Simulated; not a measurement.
Si(tBu)H3 (C₄H₁₂Si), relaxed as a singlet with RKS r2SCAN-D4/def2-SVP, starting from the GFN2-xTB geometry. Force threshold 0.02 eV/Å.

Another isomer (singlet) lies 1.45 eV lower at PBE0-D4/def2-TZVP; other spin states weren't run for this one.

Start:

```xyz
17

C     0.035    0.008   -0.086
C     0.172   -1.374   -0.725
C     1.415    0.665   -0.031
C    -0.885    0.865   -0.956
Si   -0.689   -0.153    1.682
H     0.578   -1.291   -1.734
H     0.841   -2.006   -0.144
H    -0.794   -1.871   -0.790
H     2.102    0.078    0.576
H     1.352    1.664    0.396
H     1.838    0.752   -1.033
H    -1.001    1.862   -0.535
H    -1.873    0.414   -1.037
H    -0.476    0.967   -1.962
H    -0.740    1.171    2.306
H     0.165   -1.039    2.475
H    -2.040   -0.712    1.600
```

```
step  energy (eV)  largest force component (eV/Å)  SCF passes
   1  -12212.4319                           0.932          16
   2  -12212.5060                           0.288          18
   3  -12212.5125                           0.028          19
   4  -12212.5128                           0.017          13
   5  -12212.5130                           0.014          19
   6  -12212.5132                           0.012          18
```

Force components are those of the run's own axes.

End:

```
atom   x (Å)   y (Å)   z (Å)
  C1   0.041   0.009  -0.100
  C2   0.162  -1.389  -0.726
  C3   1.429   0.663  -0.020
  C4  -0.894   0.880  -0.952
 Si5  -0.680  -0.151   1.658
  H6   0.574  -1.315  -1.749
  H7   0.834  -2.043  -0.145
  H8  -0.817  -1.892  -0.801
  H9   2.131   0.066   0.585
 H10   1.382   1.674   0.417
 H11   1.864   0.760  -1.032
 H12  -1.007   1.895  -0.535
 H13  -1.901   0.438  -1.041
 H14  -0.489   0.987  -1.975
 H15  -0.803   1.199   2.295
 H16   0.210  -1.001   2.510
 H17  -2.037  -0.781   1.609
```

By distances, no bond broke or formed. The bond that changes most is Si5–H17, from 1.46 to 1.50 Å (atoms count from 1).

The force fell under the threshold at step 4, but the optimiser went on. No frequencies were taken in this run, so the end may be a saddle point.

It took 11 s on 4 threads of Arm Neoverse V2 on a shared host.
